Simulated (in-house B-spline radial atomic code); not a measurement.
**Ionising neutral einsteinium with different functionals**

Computed with an all-electron radial atomic-structure program (B-spline basis): scalar-relativistic (spin-free X2C) Hamiltonian, Fermi nucleus of rms radius 5.85048 fm, spin-polarised at highest spin, spherical fractional occupations for the functionals, the average over the highest-spin determinants for Hartree-Fock. The ionisation energy is the difference of two self-consistent energies, [Rn] 5f11 7s2 → [Rn] 5f11 7s1, without Breit or QED terms; ε is the level of the shell that loses the electron (its least bound occupied spin orbital). There is no spin-orbit coupling in this Hamiltonian.

Hybrids are left out here: with spherical fractional occupations of an open shell their exact exchange keeps a self-interaction that integer-occupation calculations don't have.

```json
{"method": "Hartree-Fock", "rung": "Hartree-Fock", "ΔSCF (eV)": "?", "-ε(7s) (eV)": "?"}
{"method": "LDA VWN5", "rung": "LDA", "ΔSCF (eV)": "6.62", "-ε(7s) (eV)": "4.12"}
{"method": "LDA PW92", "rung": "LDA", "ΔSCF (eV)": "6.62", "-ε(7s) (eV)": "4.12"}
{"method": "LDA exchange-only", "rung": "LDA", "ΔSCF (eV)": "5.54", "-ε(7s) (eV)": "3.25"}
{"method": "PBE", "rung": "GGA", "ΔSCF (eV)": "6.35", "-ε(7s) (eV)": "3.91"}
{"method": "PBEsol", "rung": "GGA", "ΔSCF (eV)": "6.33", "-ε(7s) (eV)": "3.95"}
{"method": "BLYP", "rung": "GGA", "ΔSCF (eV)": "6.42", "-ε(7s) (eV)": "3.84"}
{"method": "RPBE", "rung": "GGA", "ΔSCF (eV)": "6.27", "-ε(7s) (eV)": "3.83"}
{"method": "PW91", "rung": "GGA", "ΔSCF (eV)": "6.39", "-ε(7s) (eV)": "3.96"}
{"method": "BP86", "rung": "GGA", "ΔSCF (eV)": "6.51", "-ε(7s) (eV)": "4.08"}
{"method": "AM05", "rung": "GGA", "ΔSCF (eV)": "6.28", "-ε(7s) (eV)": "3.88"}
{"method": "OLYP", "rung": "GGA", "ΔSCF (eV)": "?", "-ε(7s) (eV)": "?"}
{"method": "TPSS", "rung": "meta-GGA", "ΔSCF (eV)": "6.14", "-ε(7s) (eV)": "3.84"}
{"method": "SCAN", "rung": "meta-GGA", "ΔSCF (eV)": "6.30", "-ε(7s) (eV)": "4.12"}
{"method": "r2SCAN", "rung": "meta-GGA", "ΔSCF (eV)": "6.11", "-ε(7s) (eV)": "4.00"}
{"method": "M06-L", "rung": "meta-GGA", "ΔSCF (eV)": "6.39", "-ε(7s) (eV)": "3.97"}
{"method": "revTPSS", "rung": "meta-GGA", "ΔSCF (eV)": "6.16", "-ε(7s) (eV)": "3.89"}
```

Question: What does Hartree-Fock give?

Answer: ΔSCF 5.17 eV, and -ε(7s) = 5.37 eV.

Question: What does OLYP give?

Answer: ΔSCF 6.11 eV, and -ε(7s) = 3.58 eV.

Question: How do they compare with the NIST value?

Answer: NIST lists 6.368 eV (measured, ground level to ground level). Errors run from -1.20 to +0.25 eV; PW91 is closest (+0.02 eV), but part of that can be cancellation, since the calculations leave out spin-orbit coupling, Breit-QED terms, multiplet and fine-structure energies. Hartree-Fock also lacks correlation.

Cost: 17 timed runs behind this needed 0.42 to 4.3 s of wall time each (median 0.46 s), on one thread (processor not recorded).
